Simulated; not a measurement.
## Nudged elastic band run: Cl₃Ge₂H₅S

The input (input.yaml):

```yaml
crystal:
  periodic: [false, false, false]
  atoms:
    - { symbol: Ge, position_ang: [0.30458, -0.082397, -0.083673] }
    - { symbol: Cl, position_ang: [0.295515, -0.054098, 2.111547] }
    - { symbol: Cl, position_ang: [2.406199, -0.12092, -0.660409] }
    - { symbol: Cl, position_ang: [-0.474197, 1.849118, -0.718551] }
    - { symbol: Ge, position_ang: [-0.905147, -2.010803, -1.009529] }
    - { symbol: H, position_ang: [-1.517375, -2.806809, 0.163514] }
    - { symbol: H, position_ang: [-1.97198, -1.496424, -1.997673] }
    - { symbol: H, position_ang: [0.168968, -2.858517, -1.739936] }
    - { symbol: S, position_ang: [-3.374672, 0.089639, 0.862872] }
    - { symbol: H, position_ang: [-3.79044, -1.013211, 1.547954] }
    - { symbol: H, position_ang: [-2.398451, 0.342023, 1.781783] }
basis:
  gaussian: { orbitals: def2-SVP }
hamiltonian:
  xc: pbe
neb:
  order_check: false
  images: 5
  f_tol: 0.05
  max_iterations: 60
  final_atoms:
    - { symbol: Ge, position_ang: [-0.72694956, 0.33892545, -0.51170496] }
    - { symbol: Cl, position_ang: [-1.29428911, -2.33873379, 2.65558723] }
    - { symbol: Cl, position_ang: [1.32324038, 1.06610727, -0.65540369] }
    - { symbol: Cl, position_ang: [-1.95374922, 1.41020732, -1.97452786] }
    - { symbol: Ge, position_ang: [-0.80512939, -2.06055062, -1.02771688] }
    - { symbol: H, position_ang: [-2.23342343, -2.57101306, -0.73972544] }
    - { symbol: H, position_ang: [-0.48648227, -2.13177756, -2.5419909] }
    - { symbol: H, position_ang: [0.26808605, -2.78007142, -0.1876187] }
    - { symbol: S, position_ang: [-1.38060404, 1.07455194, 1.53988929] }
    - { symbol: H, position_ang: [-2.70255604, 0.86366054, 1.26901105] }
    - { symbol: H, position_ang: [-1.26514337, -1.03370507, 2.43209985] }
  initial_path:
    images:
      - { positions_ang: [[0.30458, -0.082397, -0.083673], [0.295515, -0.054098, 2.111547], [2.406199, -0.12092, -0.660409], [-0.474197, 1.849118, -0.718551], [-0.905147, -2.010803, -1.009529], [-1.517375, -2.806809, 0.163514], [-1.97198, -1.496424, -1.997673], [0.168968, -2.858517, -1.739936], [-3.374672, 0.089639, 0.862872], [-3.79044, -1.013211, 1.547954], [-2.398451, 0.342023, 1.781783]] }
      - { positions_ang: [[0.20067442, -0.05165572, -0.05484273], [0.19623048, -0.03816267, 2.2652856], [2.29909434, -0.06915868, -0.68702266], [-0.67322026, 1.83804767, -0.72009514], [-0.97689215, -1.99192831, -0.94189907], [-1.61460076, -2.76547228, 0.23414333], [-2.04384633, -1.51394616, -1.95015797], [0.08430749, -2.87296993, -1.64796739], [-3.0582554, 0.05368622, 0.84567271], [-3.58501965, -0.97319998, 1.03702511], [-2.08547218, 0.22236083, 1.8777572]] }
      - { positions_ang: [[0.09676885, -0.02091443, -0.02601246], [0.09694595, -0.02222733, 2.41902419], [2.19198967, -0.01739736, -0.71363631], [-0.87224353, 1.82697734, -0.72163928], [-1.0486373, -1.97305361, -0.87426913], [-1.71182653, -2.72413556, 0.30477266], [-2.11571265, -1.53146832, -1.90264293], [-0.00035302, -2.88742286, -1.55599879], [-2.7418388, 0.01773343, 0.82847342], [-3.37959929, -0.93318895, 0.52609621], [-1.77249336, 0.10269867, 1.97373141]] }
      - { positions_ang: [[-0.00713673, 0.00982685, 0.00281782], [-0.00233857, -0.006292, 2.57276279], [2.08488501, 0.03436396, -0.74024997], [-1.07126679, 1.815907, -0.72318341], [-1.12038245, -1.95417892, -0.8066392], [-1.80905229, -2.68279885, 0.37540199], [-2.18757898, -1.54899048, -1.8551279], [-0.08501353, -2.90187579, -1.46403018], [-2.4254222, -0.01821935, 0.81127413], [-3.17417894, -0.89317793, 0.01516732], [-1.45951453, -0.0169635, 2.06970561]] }
      - { positions_ang: [[-0.24707434, 0.11952638, -0.16868978], [-0.43298875, -0.7837726, 2.60037094], [1.83100347, 0.3782784, -0.71196788], [-1.3654276, 1.68067377, -1.14029823], [-1.0152981, -1.98963615, -0.88033176], [-1.95050934, -2.64553692, 0.00369285], [-1.62054674, -1.74325284, -2.08408223], [0.03268633, -2.86127433, -1.03855969], [-2.07714948, 0.34603774, 1.05414585], [-3.0169713, -0.3075651, 0.43311523], [-1.39472415, -0.35587736, 2.19050369]] }
      - { positions_ang: [[-0.48701195, 0.22922592, -0.34019737], [-0.86363893, -1.56125319, 2.62797908], [1.57712192, 0.72219283, -0.68368578], [-1.65958841, 1.54544054, -1.55741304], [-0.91021374, -2.02509338, -0.95402432], [-2.09196638, -2.60827499, -0.36801629], [-1.05351451, -1.9375152, -2.31303657], [0.15038619, -2.82067288, -0.61308919], [-1.72887676, 0.71029484, 1.29701757], [-2.85976367, 0.27804772, 0.85106314], [-1.32993376, -0.69479121, 2.31130177]] }
      - { positions_ang: [[-0.72694956, 0.33892545, -0.51170496], [-1.29428911, -2.33873379, 2.65558723], [1.32324038, 1.06610727, -0.65540369], [-1.95374922, 1.41020732, -1.97452786], [-0.80512939, -2.06055062, -1.02771688], [-2.23342343, -2.57101306, -0.73972544], [-0.48648227, -2.13177756, -2.5419909], [0.26808605, -2.78007142, -0.1876187], [-1.38060404, 1.07455194, 1.53988929], [-2.70255604, 0.86366054, 1.26901105], [-1.26514337, -1.03370507, 2.43209985]] }
```

Run as:

```bash
$ dft run input.yaml --threads 4 --pin off --max-ram 5120MiB --backend cpu --events-out ev --progress --plain --runs-dir out
```

Output, in part (warnings, iteration lines, the closing report on the highest movable image, with atoms numbered from 0):

```
NEB end point (image 0): max|allowed force component| = 2.119e-2 eV/Å (the criterion of neb.relax_end_points is 1.000e-2)
NEB end point (image 6): max|allowed force component| = 1.628e-2 eV/Å (the criterion of neb.relax_end_points is 1.000e-2)
NEB iter   1: max|band force component| = 1.536e1 eV/Å  barrier→ = 6.3901 eV  barrier← = 6.2296 eV  Δτ_max = 0.2000 Å  (222 SCF iters)
NEB iter   2: max|band force component| = 5.273e0 eV/Å  barrier→ = 2.8863 eV  barrier← = 2.7258 eV  Δτ_max = 0.2000 Å  (152 SCF iters)
NEB iter   3: max|band force component| = 2.101e0 eV/Å  barrier→ = 1.9853 eV  barrier← = 1.8248 eV  Δτ_max = 0.2000 Å  (151 SCF iters)
NEB iter   4: max|band force component| = 1.066e0 eV/Å  barrier→ = 1.7173 eV  barrier← = 1.5568 eV  Δτ_max = 0.1996 Å  (146 SCF iters)
NEB iter   5: max|band force component| = 8.425e-1 eV/Å  barrier→ = 1.5285 eV  barrier← = 1.3680 eV  Δτ_max = 0.2000 Å  (149 SCF iters)
NEB iter   6: max|band force component| = 8.363e-1 eV/Å  barrier→ = 1.2400 eV  barrier← = 1.0795 eV  Δτ_max = 0.1988 Å  (145 SCF iters)
NEB iter   7: max|band force component| = 9.112e0 eV/Å  barrier→ = 1.4113 eV  barrier← = 1.2508 eV  Δτ_max = 0.1020 Å  (140 SCF iters)
NEB iter   8: max|band force component| = 1.230e0 eV/Å  barrier→ = 1.0239 eV  barrier← = 0.8634 eV  Δτ_max = 0.1699 Å  (146 SCF iters)
NEB iter   9: max|band force component| = 5.310e-1 eV/Å  barrier→ = 0.9278 eV  barrier← = 0.7673 eV  Δτ_max = 0.1956 Å  (136 SCF iters)
NEB iter  10: max|band force component| = 7.644e-1 eV/Å  barrier→ = 0.8144 eV  barrier← = 0.6538 eV  Δτ_max = 0.0953 Å  (142 SCF iters)
NEB iter  11: max|band force component| = 5.361e-1 eV/Å  barrier→ = 0.8430 eV  barrier← = 0.6825 eV  CI = image 3  Δτ_max = 0.1958 Å  (133 SCF iters)
NEB iter  12: max|band force component| = 6.286e-1 eV/Å  barrier→ = 1.0289 eV  barrier← = 0.8684 eV  CI = image 3  Δτ_max = 0.0977 Å  (137 SCF iters)
NEB iter  13: max|band force component| = 7.049e-1 eV/Å  barrier→ = 1.1392 eV  barrier← = 0.9787 eV  CI = image 3  Δτ_max = 0.0966 Å  (136 SCF iters)
NEB iter  14: max|band force component| = 6.983e-1 eV/Å  barrier→ = 1.1699 eV  barrier← = 1.0094 eV  CI = image 3  Δτ_max = 0.0967 Å  (136 SCF iters)
NEB iter  15: max|band force component| = 3.392e-1 eV/Å  barrier→ = 1.1265 eV  barrier← = 0.9660 eV  CI = image 3  Δτ_max = 0.0962 Å  (132 SCF iters)
NEB iter  16: max|band force component| = 1.541e-1 eV/Å  barrier→ = 1.0910 eV  barrier← = 0.9305 eV  CI = image 3  Δτ_max = 0.0975 Å  (129 SCF iters)
NEB iter  17: max|band force component| = 2.239e-1 eV/Å  barrier→ = 1.0650 eV  barrier← = 0.9045 eV  CI = image 3  Δτ_max = 0.0482 Å  (134 SCF iters)
NEB iter  18: max|band force component| = 1.944e-1 eV/Å  barrier→ = 1.0511 eV  barrier← = 0.8906 eV  CI = image 3  Δτ_max = 0.0971 Å  (128 SCF iters)
NEB iter  19: max|band force component| = 1.868e-1 eV/Å  barrier→ = 1.0288 eV  barrier← = 0.8683 eV  CI = image 3  Δτ_max = 0.0962 Å  (134 SCF iters)
NEB iter  20: max|band force component| = 2.211e-1 eV/Å  barrier→ = 1.0111 eV  barrier← = 0.8506 eV  CI = image 3  Δτ_max = 0.0483 Å  (136 SCF iters)
NEB iter  21: max|band force component| = 2.150e-1 eV/Å  barrier→ = 1.0029 eV  barrier← = 0.8424 eV  CI = image 3  Δτ_max = 0.0482 Å  (126 SCF iters)
NEB iter  22: max|band force component| = 1.548e-1 eV/Å  barrier→ = 0.9957 eV  barrier← = 0.8352 eV  CI = image 3  Δτ_max = 0.0482 Å  (127 SCF iters)
NEB iter  23: max|band force component| = 1.232e-1 eV/Å  barrier→ = 0.9891 eV  barrier← = 0.8286 eV  CI = image 3  Δτ_max = 0.0482 Å  (128 SCF iters)
NEB iter  24: max|band force component| = 1.301e-1 eV/Å  barrier→ = 0.9834 eV  barrier← = 0.8229 eV  CI = image 3  Δτ_max = 0.0965 Å  (126 SCF iters)
NEB iter  25: max|band force component| = 1.457e-1 eV/Å  barrier→ = 0.9741 eV  barrier← = 0.8136 eV  CI = image 3  Δτ_max = 0.1916 Å  (127 SCF iters)
NEB iter  26: max|band force component| = 1.647e-1 eV/Å  barrier→ = 0.9702 eV  barrier← = 0.8096 eV  CI = image 3  Δτ_max = 0.0964 Å  (136 SCF iters)
NEB iter  27: max|band force component| = 2.015e-1 eV/Å  barrier→ = 0.9596 eV  barrier← = 0.7991 eV  CI = image 3  Δτ_max = 0.0483 Å  (132 SCF iters)
NEB iter  28: max|band force component| = 1.745e-1 eV/Å  barrier→ = 0.9576 eV  barrier← = 0.7971 eV  CI = image 3  Δτ_max = 0.0483 Å  (127 SCF iters)
NEB iter  29: max|band force component| = 1.905e-1 eV/Å  barrier→ = 0.9564 eV  barrier← = 0.7959 eV  CI = image 3  Δτ_max = 0.0242 Å  (127 SCF iters)
NEB iter  30: max|band force component| = 9.380e-2 eV/Å  barrier→ = 0.9555 eV  barrier← = 0.7949 eV  CI = image 3  Δτ_max = 0.0483 Å  (129 SCF iters)
NEB iter  31: max|band force component| = 6.896e-2 eV/Å  barrier→ = 0.9549 eV  barrier← = 0.7944 eV  CI = image 3  Δτ_max = 0.0483 Å  (127 SCF iters)
NEB iter  32: max|band force component| = 4.715e-2 eV/Å  barrier→ = 0.9542 eV  barrier← = 0.7936 eV  CI = image 3  Δτ_max = 0.0000 Å  (268 SCF iters)
Total energy: -161457.27332975 eV, -5933.4453551979 hartree
Atom 0 at    -0.632405    -0.102326    -0.150061 Å, force     0.003990     0.005072    -0.044249 eV/Å
Atom 1 at    -0.199000    -1.447867     2.010929 Å, force    -0.003144    -0.003304     0.005112 eV/Å
Atom 2 at     1.288736     0.913885    -0.175099 Å, force    -0.002901    -0.004895     0.000079 eV/Å
Atom 3 at    -1.863155     1.080037    -1.633320 Å, force     0.008916    -0.010255     0.014317 eV/Å
Atom 4 at    -0.906479    -2.311103    -1.195363 Å, force     0.001477    -0.003957     0.003484 eV/Å
Atom 5 at    -2.279042    -2.829402    -0.703191 Å, force     0.001777     0.000201    -0.001386 eV/Å
Atom 6 at    -0.911249    -2.119759    -2.732770 Å, force     0.001596    -0.000706    -0.000654 eV/Å
Atom 7 at     0.249337    -3.213636    -0.710414 Å, force     0.000020     0.000908     0.001471 eV/Å
Atom 8 at    -1.786722     1.205237     1.672905 Å, force    -0.013781     0.039264     0.021844 eV/Å
Atom 9 at    -2.992086     0.595599     1.481235 Å, force     0.000424    -0.006533     0.005234 eV/Å
Atom 10 at    -1.224935     0.066936     2.393049 Å, force     0.001626    -0.015796    -0.005252 eV/Å
Dipole moment:    -0.503393    -0.145755     0.120370 e Å
```

It converged. A vibrational analysis at the climbing image gives one clearly imaginary mode, 200i cm⁻¹: a first-order saddle point. The orbitals stay closed-shell, which can raise the energy where a bond breaks towards radicals; this wasn't checked here.

Final band (atoms are numbered from 1 in the order of the input):

```json
{"image": "0", "path coordinate (Å)": "0.00", "energy (kJ/mol)": "0.0", "Ge1–Cl2 (Å)": "2.20", "S9–H11 (Å)": "1.36", "Ge1–S9 (Å)": "3.80"}
{"image": "1", "path coordinate (Å)": "2.44", "energy (kJ/mol)": "4.1", "Ge1–Cl2 (Å)": "2.19", "S9–H11 (Å)": "1.36", "Ge1–S9 (Å)": "4.10"}
{"image": "2", "path coordinate (Å)": "4.88", "energy (kJ/mol)": "16.7", "Ge1–Cl2 (Å)": "2.20", "S9–H11 (Å)": "1.36", "Ge1–S9 (Å)": "4.41"}
{"image": "3", "path coordinate (Å)": "7.31", "energy (kJ/mol)": "92.1", "Ge1–Cl2 (Å)": "2.58", "S9–H11 (Å)": "1.46", "Ge1–S9 (Å)": "2.52"}
{"image": "4", "path coordinate (Å)": "8.25", "energy (kJ/mol)": "32.5", "Ge1–Cl2 (Å)": "3.29", "S9–H11 (Å)": "2.02", "Ge1–S9 (Å)": "2.31"}
{"image": "5", "path coordinate (Å)": "9.19", "energy (kJ/mol)": "16.1", "Ge1–Cl2 (Å)": "3.95", "S9–H11 (Å)": "2.25", "Ge1–S9 (Å)": "2.28"}
{"image": "6", "path coordinate (Å)": "10.12", "energy (kJ/mol)": "15.5", "Ge1–Cl2 (Å)": "4.19", "S9–H11 (Å)": "2.29", "Ge1–S9 (Å)": "2.28"}
```

Run time: 6.7 min on 4 threads of Arm Neoverse V2, on a shared host, peak memory 0.3 GiB.
